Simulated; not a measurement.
[CrO(cat)2]- (C₁₂H₈CrO₅⁻). Charge -1, multiplicity 2. Geometry PBE-D4/def2-SVP.

```xyz
26

Cr    0.904   -0.306   -0.493
O     2.224   -0.752   -1.211
O     1.400    0.557    1.105
C     1.332   -0.224    2.189
C     1.746    0.129    3.484
C     1.594   -0.807    4.529
C     1.033   -2.071    4.283
C     0.610   -2.432    2.986
C     0.763   -1.508    1.940
O     0.399   -1.700    0.667
H     2.178    1.127    3.656
H     1.919   -0.540    5.547
H     0.920   -2.791    5.109
H     0.164   -3.415    2.773
O    -0.537   -0.848   -1.577
C    -1.030    0.122   -2.354
C    -2.031   -0.033   -3.327
C    -2.452    1.097   -4.060
C    -1.890    2.361   -3.816
C    -0.892    2.527   -2.832
C    -0.459    1.406   -2.105
O     0.466    1.408   -1.140
H    -2.459   -1.032   -3.502
H    -3.231    0.983   -4.831
H    -2.230    3.234   -4.395
H    -0.440    3.509   -2.624
```

Single mean-field runs in def2-TZVP are fitted with def2-universal-jkfit. At HF/STO-3G, BHLYP-D4/def2-TZVP the charge -1 doublet is spin-contaminated (final ⟨S²⟩ up to 3.35, 0.75 for a pure state).

Task: Estimate the α-spin orbital energies around the gap (eV) with HF/STO-3G, PBE-D4/def2-SVP, PBE0-D4/def2-SVP, PBE0-D4/def2-TZVP, BHLYP-D4/def2-TZVP.

Result: 
```
orbital  HF/STO-3G  PBE-D4/def2-SVP  PBE0-D4/def2-SVP  PBE0-D4/def2-TZVP  BHLYP-D4/def2-TZVP
 HOMO−5      -4.33            -3.26             -4.86              -4.97               -6.40
 HOMO−4      -4.01            -2.39             -4.50              -4.60               -6.40
 HOMO−3      -3.80            -2.32             -3.51              -3.58               -4.42
 HOMO−2      -3.57            -1.99             -3.44              -3.51               -4.37
 HOMO−1      -1.99            -1.58             -2.62              -2.71               -3.50
   HOMO      -0.96            -1.17             -2.19              -2.29               -3.08
   LUMO      10.57             0.18              0.69               0.69                1.37
 LUMO+1      10.62             0.42              0.74               0.75                1.41
 LUMO+2      11.51             1.46              2.04               2.00                2.62
 LUMO+3      12.31             1.60              2.13               2.18                3.23
 LUMO+4      12.39             2.65              3.51               3.28                4.27
 LUMO+5      12.55             2.66              3.51               3.29                4.29
 β HOMO      -1.31            -1.17             -2.22              -2.32               -3.15
 β LUMO      12.08            -0.08              1.20               1.25                2.73
```

Timing: 5 timed runs behind this (inputs of 26 atoms) took 6.5 to 15 s of wall time each (median 11 s), on one NVIDIA H100 GPU, with 2 threads of AMD EPYC 7R13. Of these: PBE0-D4/def2-SVP single point, 9 s; PBE-D4/def2-SVP single point, 11 s; PBE0-D4/def2-TZVP single point, 12 s; BHLYP-D4/def2-TZVP single point, 15 s. Launch command: `dft run in.yaml --threads 2 --pin off --events-out ev --progress --plain --max-ram 32768MiB --backend cuda --devices 0, --max-vram 18GiB`. The times give a sense of scale, and aren't a controlled comparison. The hosts and some GPUs were shared, and the program was a development build.
